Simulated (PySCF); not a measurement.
Np⁺ (neptunium, charge +1): B3LYP calculation

Configuration: [Rn] 5f3 6d1 7s2, one real determinant (an excited configuration). All numbers are calculated (PySCF 2.14, scalar relativity by spin-free X2C-1e, in cc-pVDZ-X2C (9s8p6d4f1g, 100 functions)).

* Total energy: -28771.47 hartree
* One-electron energy: -38986.65 hartree
* Hartree (Coulomb) energy: 10711.01 hartree
* Exchange-correlation energy: -495.83 hartree
* ⟨S²⟩: 6.0034
* ⟨L²⟩: 40.320
* Sum of ⟨r⟩: 55.46 bohr
* Sum of ⟨r²⟩: 86.67 bohr²
* Traceless quadrupole moment −½Σ⟨3z² − r²⟩ along its main axis: -0.248 e·bohr²
* Langevin diamagnetic susceptibility: -68.6 ×10⁻⁶ cm³/mol
* Time after the integrals: of the order of 11 core-seconds

| shell | electrons | mean orbital energy (hartree) | spread (hartree) | rms radius, mean of both spins (bohr) |
| --- | --- | --- | --- | --- |
| 1s α | 1 | -4359.30615 | 0 | 0.0150 |
| 1s β | 1 | -4359.30597 | 0 | 0.0150 |
| 2s α | 1 | -819.99745 | 0 | 0.0609 |
| 2s β | 1 | -819.99603 | 0 | 0.0609 |
| 2p α | 3 | -685.24860 | 0.00163 | 0.0575 |
| 2p β | 3 | -685.24727 | 0.00250 | 0.0575 |
| 3s α | 1 | -208.88554 | 0 | 0.155 |
| 3s β | 1 | -208.87226 | 0 | 0.155 |
| 3p α | 3 | -171.27121 | 0.00580 | 0.160 |
| 3p β | 3 | -171.25695 | 0.00701 | 0.160 |
| 3d α | 5 | -136.49712 | 0.00409 | 0.147 |
| 3d β | 5 | -136.48401 | 0.00817 | 0.147 |
| 4s α | 1 | -54.30812 | 0 | 0.334 |
| 4s β | 1 | -54.29833 | 0 | 0.334 |
| 4p α | 3 | -41.89363 | 0.01093 | 0.360 |
| 4p β | 3 | -41.88498 | 0.01178 | 0.360 |
| 4d α | 5 | -28.78826 | 0.01131 | 0.377 |
| 4d β | 5 | -28.77853 | 0.01508 | 0.377 |
| 4f α | 7 | -15.31136 | 0.02637 | 0.376 |
| 4f β | 7 | -15.29483 | 0.01581 | 0.376 |
| 5s α | 1 | -12.65903 | 0 | 0.692 |
| 5s β | 1 | -12.61156 | 0 | 0.692 |
| 5p α | 3 | -8.74981 | 0.01517 | 0.776 |
| 5p β | 3 | -8.68787 | 0.02198 | 0.776 |
| 5d α | 5 | -4.44698 | 0.01292 | 0.916 |
| 5d β | 5 | -4.36362 | 0.03432 | 0.916 |
| 6s α | 1 | -2.34246 | 0 | 1.51 |
| 6s β | 1 | -2.27085 | 0 | 1.51 |
| 6p α | 3 | -1.34101 | 0.00540 | 1.84 |
| 6p β | 3 | -1.27826 | 0.03045 | 1.84 |
| 5f α | 3 | -0.66858 | 0.01273 | 1.43 |
| 6d α | 1 | -0.42255 | 0 | 2.91 |
| 7s α | 1 | -0.41589 | 0 | 3.84 |
| 7s β | 1 | -0.40266 | 0 | 3.84 |

⟨L²⟩ = 40.32 against 72 for a pure L term, so this real determinant mixes terms. Spin-orbit coupling, absent here, splits the open shell strongly.

Densities and radii are taken from the X2C orbitals without a picture-change correction, which distorts them close to the nucleus.
